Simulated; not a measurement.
The first iterations of a band of C3H11FSi2 (17 atoms, charge 0, multiplicity 1).

Method: RKS CAM-B3LYP/STO-3G.

```json
{
 "movable images": "5",
 "climbing image": "yes",
 "spring": "5.0 eV/Å²",
 "optimiser": "quadratic models (default)",
 "start path": "through a guess of the saddle point",
 "force threshold": "0.05 eV/Å",
 "iteration limit": "53",
 "end points": "relaxed"
}
```

Initial state:

```xyz
17
Properties=species:S:1:pos:R:3
C 1.622 -1.877 -0.106
C 1.275 -0.756 -1.116
C 0.591 0.487 -0.433
F 1.433 0.973 0.593
Si -1.182 0.124 0.195
Si -2.121 1.956 1.092
H 2.208 -2.666 -0.593
H 0.714 -2.330 0.311
H 2.212 -1.463 0.721
H 2.203 -0.417 -1.602
H 0.614 -1.144 -1.905
H 0.514 1.272 -1.221
H -1.143 -0.948 1.156
H -1.942 -0.338 -0.938
H -2.111 3.048 0.155
H -3.489 1.701 1.457
H -1.418 2.377 2.273
```

Final state:

```xyz
17
Properties=species:S:1:pos:R:3
C 1.193 -2.019 -0.876
C 1.667 -0.625 -0.397
C 0.542 0.469 -0.501
F 1.113 1.739 -0.249
Si -0.948 0.122 0.654
Si -2.122 1.998 1.036
H 2.021 -2.738 -0.836
H 0.829 -1.969 -1.910
H 0.380 -2.399 -0.244
H 2.021 -0.692 0.643
H 2.520 -0.301 -1.012
H 0.178 0.455 -1.554
H -0.456 -0.438 1.886
H -1.775 -0.876 0.025
H -2.594 2.571 -0.195
H -3.268 1.719 1.860
H -1.322 2.985 1.711
```

| iteration | highest image above the first end (eV) | largest band force component (eV/Å) |
| --- | --- | --- |
| 1 | 2.061 | 6.696 |
| 2 | 0.189 | 0.882 |

Task: Does the band converge within its limit, and where does its top end?

Result: The forces met the threshold. It ended after 5 iterations with the highest image 0.147 eV above the first end. A vibrational analysis at the climbing image gives one clearly imaginary mode, 104i cm⁻¹: a first-order saddle point. Limits of this set-up: minimal basis.

Time of the run: 2.1 min on 1 thread of Arm Neoverse V2 (shared host), peak memory 0.23 GiB.
